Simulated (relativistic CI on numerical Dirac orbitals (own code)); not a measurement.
# Fr⁶¹⁺: q coefficients and field-shift factors

Computed by Dirac-Coulomb-Breit CI, separate exchange-only KLI orbitals for each configuration, derivatives by finite differences, unscaled Slater integrals, QED left out (own radial code, finite nucleus).

Configurations in the expansion (outside the closed core [Ne]): 3s2.3p6.3d8, 3s2.3p5.3d9, 3s2.3p4.3d10, 3s.3p6.3d9, 3p6.3d10, 3s.3p5.3d10, 3s2.3p6.3d7.4s, 3s2.3p6.3d7.4p. Levels of other configurations are missing.

With x = (α/α₀)² − 1 an excitation energy changes as ω = ω₀ + qx; K = 2q/ω₀ is the relative enhancement. Terms are leading LS components, so labels can repeat. The field-shift factor is F = δν/δ⟨r²⟩ for the transition from the lowest level.

Lowest level 3s2.3p6.3d8 3F_4.

```
            Level  ω₀ (cm⁻¹)   q (cm⁻¹)  F (GHz/fm²)
 3s2.3p6.3d8 1D_2      91483       8164        0.226
 3s2.3p6.3d8 1S_0     297862      31930         3.79
 3s2.3p6.3d8 3F_3    1158992  1.216e+06         63.6
 3s2.3p6.3d8 3P_2    1255857  1.221e+06           64
 3s2.3p6.3d8 1G_4    1302727  1.203e+06         64.9
 3s2.3p6.3d8 3P_1    1311872  1.233e+06         65.3
 3s2.3p6.3d8 3F_2    2389192  2.433e+06          127
 3s2.3p6.3d8 3P_0    2634818  2.447e+06          130
3s2.3p5.3d9 3F°_4    4825764  1.458e+06          141
3s2.3p5.3d9 1D°_2    4928578  1.474e+06          140
3s2.3p5.3d9 3D°_3    5091120  1.487e+06          144
3s2.3p5.3d9 1P°_1    5200095  1.496e+06          127
3s2.3p5.3d9 3D°_2    6140310   2.68e+06          205
```

At this charge energies of transitions that change n are usually good to better than 1 %, and those within a shell (Δn = 0) to a few per cent.

Task: Which transition from the lowest level has the largest |K|?

Result: 3s2.3p6.3d8 3F_3 at 1158992 cm⁻¹, K = 2.1.
